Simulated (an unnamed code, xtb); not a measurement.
One start relaxed at several levels (xtb for GFN2-xTB, else the unnamed code in def2-TZVP with def2 ECPs; the unnamed code runs restricted): AlI3 (intended: SMILES [I][Al]([I])[I]), bond Al1-I2 stretched by 0.9 A.

```xyz
4

Al    -0.1315     0.1540    -0.0989
I      1.8815    -2.2529     1.2510
I     -2.6036    -0.2433    -0.3091
I      0.8537     2.3424    -0.8429
```
Charge 0, spin multiplicity 1.

Bonds are judged by distance (1.2 times the sum of covalent radii, 1.32 for bridging hydrogen, 1.5 where pieces are held stiffly; atoms across a flat four-ring of two O, N, S or halogen bridges, and doubly bridged s-block atoms, are not joined).

| level | first stationary point | lowering from it (kcal/mol) | final structure | point group | Al–I bonds (Å) | lowest mode (cm⁻¹) | rough cost (core-s, shared machine) |
|---|---|---|---|---|---|---|---|
| GFN2-xTB | minimum | 0.0 | same bonds | D3h | 2.512 | 58 | - |
| PBE | minimum | 0.0 | same bonds | D3h | 2.472 | 61 | 50 |
| PBE0 | minimum | 0.0 | same bonds | D3h | 2.453 | 63 | 100 |
